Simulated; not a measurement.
Reactions of `C[SiH2]OB(O)O`.

Computed with an electronic-structure code on PBE0-D4/def2-TZVP structures; ΔE is electronic, products minus reactants. CCSD(T)/CBS adds triple-zeta CCSD(T) − MP2 to the extrapolated MP2 energy (def2 sets, frozen cores). This one scheme is used for every species. Elements past krypton have def2 core potentials. For Te, Ti outer-core shells are correlated without core-valence functions, which leaves a few kJ/mol of doubt a bond. Scalar relativity is left out up to krypton. Each species was taken in one conformer, which may not be the lowest.

Order these by ΔE at CCSD(T)/CBS, lowest first. (An estimate is asked.)
A. `C[SiH2]OB(O)O` + H₂ → `OBO` + `C[SiH2]O`
B. `C[SiH2]OB(O)O` + H₂Te → `C[SiH2][TeH]` + `OB(O)O`
C. `C[SiH2]OB(O)O` + `[CH3][Al]([CH3])[OH]` → `[CH3][Al]([CH3])[O]B(O)O` + `C[SiH2]O`
D. `C[SiH2]OB(O)O` + `FC(F)(F)S` → `OB(O)SC(F)(F)F` + `C[SiH2]O`
E. `C[SiH2]OB(O)O` + `CC=S` → `C[SiH2]C(C)=S` + `OB(O)O`
F. `C[SiH2]OB(O)O` + `[SH][Ti]([Cl])([Cl])[Cl]` → `C[SiH2][S][Ti]([Cl])([Cl])[Cl]` + `OB(O)O`
G. `C[SiH2]OB(O)O` + `O[SiH3]` → `C[SiH2]O[SiH3]` + `OB(O)O`

G (-14.8 kJ/mol), C (-0.1 kJ/mol), F (+12.1 kJ/mol), B (+32.2 kJ/mol), D (+72.7 kJ/mol), E (+96.2 kJ/mol), A (+108.9 kJ/mol).

Largest T1 diagnostic: 0.026, for `[SH][Ti]([Cl])([Cl])[Cl]`, so its coupled-cluster energy is less sure.

Wall times of runs on species here: PBE0-D4/def2-TZVP vibrational analysis (12 runs), 0.15 s to 6.1 min each. They ran on 2 to 4 threads of Arm Neoverse V1 (where recorded), plus one NVIDIA H100 GPU for one of the runs. Some shared hosts and GPUs; development build.
